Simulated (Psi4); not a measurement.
C3H12AlN, charge -1, doublet, at the geometry of the source list (a state made from the parent by changing its charge; the spin is typed, not shown lowest) (a gas-phase anion, which may not be bound at this level). Base run: Psi4 1.11 with SVWN/3-21G.

Input for Psi4:
```
memory 2 GB

molecule {
-1 2
Al    0.87210000    1.23990000    1.14560000
H     2.36350000    0.83150000    0.83910000
H     0.32700000    2.57300000    0.50450000
H     0.24680000    0.77190000    2.51490000
C     0.35650000    0.16600000   -1.45370000
N    -0.06940000   -0.09870000   -0.09120000
C    -1.50260000    0.08930000    0.04470000
C     0.31380000   -1.43870000    0.31570000
H    -0.09210000   -0.53580000   -2.16570000
H     1.44360000    0.09180000   -1.50390000
H     0.07560000    1.18450000   -1.72100000
H    -1.78720000   -0.09380000    1.08060000
H    -2.06690000   -0.58110000   -0.61330000
H    -1.74650000    1.12520000   -0.19400000
H    -0.17850000   -2.20660000   -0.29150000
H     1.39500000   -1.54080000    0.22450000
H     0.04920000   -1.57780000    1.36460000
}

set {
  basis 3-21g
  reference uks
}

energy('svwn')
print_variables()
```

Variants of this job, named by their change:

```csv
change,ΔE vs base (mEh),point group used,SCF cycles
base,0.000,c1,9
molecule keys = no_reorient,0.000,c1,9
"molecule keys = symmetry c1, no_reorient, no_com",0.000,c1,9
jitter_ang = 0.002,0.110,c1,9
molecule keys = symmetry c1,0.000,c1,9
```

Open shells are given as the SCF converged; they aren't shown to be the lowest states, and a large step between rows can be another state.

A gas-phase anion may not be bound at this level; its values then depend on the basis.
